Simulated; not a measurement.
`C[Si](C)(F)S` + NH₃ → `C[Si](C)(N)F` + H₂S at 600 K and 1 bar (ligand exchange at the Si–S bond).

Computed with an electronic-structure code on PBE0-D4/def2-TZVP structures; ΔE is electronic, products minus reactants. CBS: MP2 limit from def2 TZ/QZ plus the TZ coupled-cluster correction, frozen cores. This one scheme is used for every species. Each species was taken in one conformer, which may not be the lowest.

```tsv
species	CCSD(T)/CBS energy (Eh)	H − E (kJ/mol)	S (J/(mol·K))
`C[Si](C)(F)S`	-867.09893	298.6	480.6
NH₃	-56.50880	112.4	219.5
`C[Si](C)(N)F`	-524.63708	343.1	466.7
H₂S	-398.97279	60.8	230.9
```

H − E and S are ideal-gas, rigid-rotor, harmonic terms from PBE0-D4/def2-TZVP, for one conformer and one mirror image of each species. 1 Eh = 2625.50 kJ/mol, R = 8.31446 J/(mol·K).

Q: By hand: ΔE, ΔH, ΔS and ΔG.

A: ΔE = (-524.63708) + (-398.97279) − (-867.09893) − (-56.50880) = -0.00214 Eh = -5.6 kJ/mol. Δ(H − E) = 343.1 + 60.8 − 298.6 − 112.4 = -7.1, so ΔH = -12.7 kJ/mol. ΔS = 466.7 + 230.9 − 480.6 − 219.5 = -2.5 J/(mol·K). ΔG = -12.7 − 600 × (-2.5)/1000 = -11.2 kJ/mol.

Q: By hand: the equilibrium constant, and the temperature at which ΔG would vanish if ΔH and ΔS stayed fixed.

A: log₁₀ K = −ΔG/(RT ln 10) = 1.0. ΔG = 0 at ΔH/ΔS = 5080 K, far beyond where these terms or the molecules hold.

The number of gas molecules stays the same, so ΔS is small and ΔH decides. A doubt of 5 kJ/mol in ΔE shifts log₁₀ K by 0.4 here. Other conformers and mirror images would add mixing entropy, several J/(mol·K) or more a flexible species. These are equilibria of isolated gas molecules and say nothing of rates. Largest T1 diagnostic: 0.011 (customary marks: 0.02 for closed shells, 0.045 for open ones).

Wall-clock times of runs on species here (3 to 13 atoms): PBE0-D4/def2-TZVP relaxation (4 runs), 0.6 to 46 s each; PBE0-D4/def2-TZVP vibrational analysis (4 runs), 2.9 s to 3 min each. They ran on 2 to 4 threads of various AMD EPYC, Arm Neoverse and Intel Xeon processors (where recorded). Some hosts were shared, so the times are rough. The program was a development build.
